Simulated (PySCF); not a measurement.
C7H8, SMILES C12C3C4C2C1CC34.

The structure is a stationary point at r2SCAN-D4/def2-SVP. The values are those of a single conformer.

Two levels are set side by side: PBE/def2-TZVP (PySCF) and PBE0/def2-TZVP (PySCF). Same geometry, gas phase. Differences are taken from unrounded values.

```
quantity                      PBE0
---------------------------  -----
orbital gap (eV)              7.89
highest occupied level (eV)  -6.38
lowest empty level (eV)       1.51
```

Task: What does PBE give, and how far is it from PBE0? (An estimate is asked for; the answer gives what the named calculation found.)

Result: 
```csv
quantity,PBE,PBE minus PBE0
orbital gap (eV),5.88,-2.01
highest occupied level (eV),-5.20,1.18
lowest empty level (eV),0.68,-0.83
```

Without exact exchange PBE keeps part of each electron's self-repulsion, which lifts occupied levels and narrows the gap. Differences between two approximate levels are no errors against the true value.

Rough cost on one machine, each run with all the roots and properties that it gave: PBE0 against PBE within a factor of 2.
